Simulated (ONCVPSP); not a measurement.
# Pseudopotential generation for technetium (Tc): ONCV, PBE, scalar-relativistic.

Input for ONCVPSP 4.0.1:

```
# ATOM AND REFERENCE CONFIGURATION
# atsym  z   nc   nv     iexc    psfile
  Tc 43.00    6    5        4      upf
#
#   n    l    f
    1    0    2.00
    2    0    2.00
    2    1    6.00
    3    0    2.00
    3    1    6.00
    3    2   10.00
    4    0    2.00
    4    1    6.00
    4    2    5.00
    5    0    1.50
    5    1    0.50
#
# PSEUDOPOTENTIAL AND OPTIMIZATION
# lmax
    3
#
#   l,   rc,      ep,       ncon, nbas, qcut
    0    1.80    0.00    4    7    7.60
    1    1.60    0.00    4    9    9.30
    2    2.40    0.00    3    7    6.30
    3    2.30    0.08    5   10    4.60
#
# LOCAL POTENTIAL
# lloc, lpopt,  rc(5),   dvloc0
    4    5    1.00    4.00
#
# VANDERBILT-KLEINMAN-BYLANDER PROJECTORs
# l, nproj, debl
    0    2    4.00
    1    3    2.50
    2    1    1.00
    3    2    3.30
#
# MODEL CORE CHARGE
# icmod, fcfact, rcfact
    3    5.50    1.45
#
# LOG DERIVATIVE ANALYSIS
# epsh1, epsh2, depsh
   -4.00    5.00    0.02
#
# OUTPUT GRID
# rlmax, drl
    6.00    0.01
#
# TEST CONFIGURATIONS
# ncnf
    4
# nvcnf
#   n    l    f
    5
    4    0    2.00
    4    1    6.00
    4    2    5.00
    5    0    2.00
    5    1    0.00
#
    5
    4    0    2.00
    4    1    6.00
    4    2    5.00
    5    0    1.00
    5    1    0.00
#
    5
    4    0    2.00
    4    1    6.00
    4    2    5.00
    5    0    0.00
    5    1    0.00
#
    5
    4    0    2.00
    4    1    6.00
    4    2    5.00
    5    0    1.00
    5    1    1.00
#
```

Command:

```bash
oncvpsp.x < Tc.dat > Tc.out
```

Resulting log (shortened: citation, most of the input echo, consistency checks and plot data are left out):

```
ONCVPSP  (Optimized Norm-Conservinng Vanderbilt PSeudopotential)
scalar-relativistic version 4.0.1

#   n    l    f        energy (Ha)
    1    0    2.00    -7.6694033E+02
    2    0    2.00    -1.0944432E+02
    2    1    6.00    -9.7952456E+01
    3    0    2.00    -1.9087160E+01
    3    1    6.00    -1.5314653E+01
    3    2   10.00    -9.2106032E+00
    4    0    2.00    -2.7246890E+00
    4    1    6.00    -1.6944451E+00
    4    2    5.00    -2.7116521E-01
    5    0    1.50    -2.0317374E-01
    5    1    0.50    -6.5128816E-02

Reference configufation results
  iterations    26
  all-electron total energy (Ha)   -4.28552430D+03

Begin loop to  construct optimized pseudo wave functions
and semi-local pseudopoentials for all angular momenta

Calculating optimized projector #   1

 for l=   0

    Fraction of norm inside rc  0.963857
    Optimizing pswf for qcut=   7.59 a_B^-1,  ecut=  28.82 Ha
    Residual kinetic energy error=  3.27D-07 Ha

    Energy error per electron        Cutoff
         Ha          eV             Ha
         0.01000     0.27211       13.37
         0.00100     0.02721       18.33
         0.00010     0.00272       21.83
         0.00001     0.00027       24.89

Calculating optimized projector #   2

 for l=   0

    Fraction of norm inside rc  0.072393
    Optimizing pswf for qcut=   7.59 a_B^-1,  ecut=  28.82 Ha
    Residual kinetic energy error=  6.42D-07 Ha

    Energy error per electron        Cutoff
         Ha          eV             Ha
         0.01000     0.27211        9.93
         0.00100     0.02721       16.99
         0.00010     0.00272       21.62
         0.00001     0.00027       25.26

   Wellstate for l =  1  n =  6
     eigenvalue =   2.4349
     asymptotic potential =   2.9349
     half-point radius =  2.9878

Calculating optimized projector #   1

 for l=   1

    Fraction of norm inside rc  0.850478
    Optimizing pswf for qcut=   9.29 a_B^-1,  ecut=  43.15 Ha
    Residual kinetic energy error=  1.19D-07 Ha

    Energy error per electron        Cutoff
         Ha          eV             Ha
         0.01000     0.27211       10.97
         0.00100     0.02721       25.41
         0.00010     0.00272       31.66
         0.00001     0.00027       36.29

Calculating optimized projector #   2

 for l=   1

    Fraction of norm inside rc  0.022247
    Optimizing pswf for qcut=   9.29 a_B^-1,  ecut=  43.15 Ha
    Residual kinetic energy error=  3.12D-08 Ha

    Energy error per electron        Cutoff
         Ha          eV             Ha
         0.01000     0.27211        6.76
         0.00100     0.02721       10.83
         0.00010     0.00272       25.90
         0.00001     0.00027       32.60

Calculating optimized projector #   3

 for l=   1

    Fraction of norm inside rc  0.101713
    Optimizing pswf for qcut=   9.29 a_B^-1,  ecut=  43.15 Ha
    Residual kinetic energy error=  1.09D-06 Ha

    Energy error per electron        Cutoff
         Ha          eV             Ha
         0.01000     0.27211       11.12
         0.00100     0.02721       27.46
         0.00010     0.00272       34.22
         0.00001     0.00027       39.13

Calculating optimized projector #   1

 for l=   2

    Fraction of norm inside rc  0.834283
    Optimizing pswf for qcut=   6.31 a_B^-1,  ecut=  19.89 Ha
    Residual kinetic energy error=  9.20D-07 Ha

    Energy error per electron        Cutoff
         Ha          eV             Ha
         0.01000     0.27211       11.48
         0.00100     0.02721       14.23
         0.00010     0.00272       16.28
         0.00001     0.00027       18.31

   Wellstate for l =  3  n =  4
     eigenvalue =   0.0800
     asymptotic potential =   0.5800
     half-point radius = 26.9322

   Wellstate for l =  3  n =  7
     eigenvalue =   3.3800
     asymptotic potential =   3.8800
     half-point radius =  4.5915

Calculating optimized projector #   1

 for l=   3

    Fraction of norm inside rc  0.000205
    Optimizing pswf for qcut=   4.60 a_B^-1,  ecut=  10.56 Ha
    Residual kinetic energy error=  9.66D-07 Ha

    Energy error per electron        Cutoff
         Ha          eV             Ha
         0.01000     0.27211        0.20
         0.00100     0.02721        0.46
         0.00010     0.00272        1.90
         0.00001     0.00027        6.47

Calculating optimized projector #   2

 for l=   3

    Fraction of norm inside rc  0.184779
    Optimizing pswf for qcut=   4.60 a_B^-1,  ecut=  10.56 Ha
    Residual kinetic energy error=  2.60D-01 Ha

    Energy error per electron        Cutoff
         Ha          eV             Ha
         0.01000     0.27211       43.62
         0.00100     0.02721       91.65
         0.00010     0.00272      100.28
         0.00001     0.00027      113.10

Construct Vanderbilt / Kleinmman-Bylander projectors

B matrix Hermiticity error, ll=   0
   1   2    2.4868E-04

  Orthonormal projector coefficients  1.1125E+01  1.8039E+00

B matrix Hermiticity error, ll=   1
   1   2    9.9583E-05
   1   3   -5.1754E-04
   2   3    7.5546E-05

  Orthonormal projector coefficients  1.0528E+01  2.4185E+00  2.8435E-01

B matrix Hermiticity error, ll=   3
   1   2    1.5364E-07

  Orthonormal projector coefficients -1.0102E+01 -4.9731E+00

Model core correction analysis
  based on d2Exc/dn_idn_j

d2excae - all-electron derivatives

   -3.472953D-02   -3.091612D-02   -1.770199D-02   -2.058495D-03
   -9.395204D-04
   -3.091632D-02   -2.909619D-02   -1.912334D-02   -2.549846D-03
   -9.612528D-04
   -1.770221D-02   -1.912344D-02   -1.956081D-02   -9.468905D-03
   -4.279675D-03
   -2.058324D-03   -2.549404D-03   -9.467147D-03   -2.635835D-02
   -2.105355D-02
   -9.395114D-04   -9.611116D-04   -4.277459D-03   -2.105194D-02
   -2.662368D-02

d2excps - pseudofunction derivatives with no core correction

   -4.458692D-02   -3.433159D-02   -1.673755D-02   -3.113296D-03
   -1.184061D-03
   -3.433281D-02   -3.203115D-02   -1.928153D-02   -2.926147D-03
   -1.145821D-03
   -1.673771D-02   -1.928158D-02   -2.082198D-02   -9.435472D-03
   -4.260733D-03
   -3.113798D-03   -2.925763D-03   -9.433748D-03   -2.638083D-02
   -2.105074D-02
   -1.184136D-03   -1.145699D-03   -4.258516D-03   -2.104911D-02
   -2.662436D-02

rms 2nd derivative error    2.326560E-03

rmatch, rhocmatch    0.7267   12.8499

Teter function model core charge with specified parameters

d2excps - pseudofunction derivatives with core correction

   -2.860322D-02   -2.646348D-02   -1.511107D-02   -1.766783D-03
   -7.953719D-04
   -2.646343D-02   -2.672749D-02   -1.814281D-02   -2.292470D-03
   -8.842241D-04
   -1.511101D-02   -1.814277D-02   -2.071587D-02   -9.293270D-03
   -4.194963D-03
   -1.766590D-03   -2.292039D-03   -9.291550D-03   -2.626559D-02
   -2.101966D-02
   -7.953445D-04   -8.840794D-04   -4.192748D-03   -2.101803D-02
   -2.661189D-02

rms 2nd derivative error    1.999244E-03

Pseudoatom total energy  -80.574935

Diagnostic tests using Vanderbilt-Kleinman-Bylander pseudopotentials
  1 or more projectors used as specified by nproj input data

   l    rcore       rmatch      e in        delta e   norm test  slope test

   0   1.8041267   1.8589039  -2.7246890   0.0000021   1.0001617   1.0001487
   0   1.8041267   1.8589039  -0.2031737   0.0000027   1.0000304   1.0000242

   1   1.6006907   1.6492911  -1.6944451  -0.0000035   1.0001370   1.0001495
   1   1.6006907   1.6492911  -0.0651288   0.0000025   1.0000622   1.0000543
   1   1.6006907   1.6492911   2.4348712   0.0000886   1.0003239   1.0003239

   2   2.4041973   2.4771939  -0.2711652  -0.0000089   0.9999921   0.9999796

   3   2.3056015   2.3756045   0.0800000   0.0000055   1.0000034   1.0000034
   3   2.3056015   2.3756045   3.3800000   0.0000485   1.0000809   1.0000809

 Testing for bound ghosts
   n   l    E NL Schr. Eq   E Basis Diag.   E Cutoff

   1   0       -2.724687       -2.724653     58.60
   2   0       -0.203171       -0.164099     58.60

   2   1       -1.694449       -1.694430    195.51
   3   1       -0.065126        0.110922    195.51

   3   2       -0.271174       -0.270946     31.97

 Testing for highly-localized positive-energy ghosts
       l    <radius>/rc     E Basis Diag.   E Cutoff

       0        0.890446        6.341290     58.60  WARNING - GHOST(+)

Test configuration 0

   n   l     f        eae           eps        diff
   1   0  2.0000 -766.94033123
   2   0  2.0000 -109.44431881
   2   1  6.0000  -97.95245583
   3   0  2.0000  -19.08716036
   3   1  6.0000  -15.31465281
   3   2 10.0000   -9.21060322
   4   0  2.0000   -2.72468896   -2.72468683    2.13D-06
   4   1  6.0000   -1.69444513   -1.69444864   -3.52D-06
   4   2  5.0000   -0.27116521   -0.27117415   -8.94D-06
   5   0  1.5000   -0.20317374   -0.20317103    2.71D-06
   5   1  0.5000   -0.06512882   -0.06512629    2.53D-06

    Total energies and differences
      AE_ref= -4.28552430D+03  AE_tst= -4.28552430D+03  dif=  0.00D+00
      PS_ref= -8.05749353D+01  PS_tst= -8.05749353D+01  dif=  0.00D+00
      PSP excitation error=  0.00D+00

Test configuration 1

   n   l     f        eae           eps        diff
   1   0  2.0000 -766.91233092
   2   0  2.0000 -109.41704346
   2   1  6.0000  -97.92516606
   3   0  2.0000  -19.05958363
   3   1  6.0000  -15.28708537
   3   2 10.0000   -9.18309683
   4   0  2.0000   -2.69664682   -2.69612279    5.24D-04
   4   1  6.0000   -1.66631993   -1.66607604    2.44D-04
   4   2  5.0000   -0.24482824   -0.24476472    6.35D-05
   5   0  2.0000   -0.18533585   -0.18532476    1.11D-05

    Total energies and differences
      AE_ref= -4.28552430D+03  AE_tst= -4.28559224D+03  dif= -6.79D-02
      PS_ref= -8.05749353D+01  PS_tst= -8.06428790D+01  dif= -6.79D-02
      PSP excitation error=  4.69D-06

Test configuration 2

   n   l     f        eae           eps        diff
   1   0  2.0000 -767.19161285
   2   0  2.0000 -109.69318972
   2   1  6.0000  -98.20150579
   3   0  2.0000  -19.33634392
   3   1  6.0000  -15.56382946
   3   2 10.0000   -9.45961730
   4   0  2.0000   -2.97466468   -2.97574278   -1.08D-03
   4   1  6.0000   -1.94488147   -1.94547021   -5.89D-04
   4   2  5.0000   -0.51802035   -0.51830601   -2.86D-04
   5   0  1.0000   -0.41872512   -0.41875295   -2.78D-05

    Total energies and differences
      AE_ref= -4.28552430D+03  AE_tst= -4.28529260D+03  dif=  2.32D-01
      PS_ref= -8.05749353D+01  PS_tst= -8.03431974D+01  dif=  2.32D-01
      PSP excitation error= -4.00D-05

Test configuration 3

   n   l     f        eae           eps        diff
   1   0  2.0000 -767.51429117
   2   0  2.0000 -110.01148598
   2   1  6.0000  -98.52007374
   3   0  2.0000  -19.65507038
   3   1  6.0000  -15.88252776
   3   2 10.0000   -9.77804144
   4   0  2.0000   -3.29325710   -3.29710555   -3.85D-03
   4   1  6.0000   -2.26334951   -2.26554581   -2.20D-03
   4   2  5.0000   -0.82690781   -0.82793011   -1.02D-03

    Total energies and differences
      AE_ref= -4.28552430D+03  AE_tst= -4.28474682D+03  dif=  7.77D-01
      PS_ref= -8.05749353D+01  PS_tst= -7.97971484D+01  dif=  7.78D-01
      PSP excitation error= -3.04D-04

Test configuration 4

   n   l     f        eae           eps        diff
   1   0  2.0000 -766.96634338
   2   0  2.0000 -109.46963553
   2   1  6.0000  -97.97778051
   3   0  2.0000  -19.11278677
   3   1  6.0000  -15.34026912
   3   2 10.0000   -9.23616008
   4   0  2.0000   -2.75074201   -2.75129602   -5.54D-04
   4   1  6.0000   -1.72054464   -1.72081968   -2.75D-04
   4   2  5.0000   -0.29538390   -0.29547778   -9.39D-05
   5   0  1.0000   -0.21910374   -0.21912375   -2.00D-05
   5   1  1.0000   -0.07708301   -0.07707703    5.97D-06

    Total energies and differences
      AE_ref= -4.28552430D+03  AE_tst= -4.28545427D+03  dif=  7.00D-02
      PS_ref= -8.05749353D+01  PS_tst= -8.05048890D+01  dif=  7.00D-02
      PSP excitation error= -1.53D-05
```

The run took about 7 s on one core of a shared server CPU.
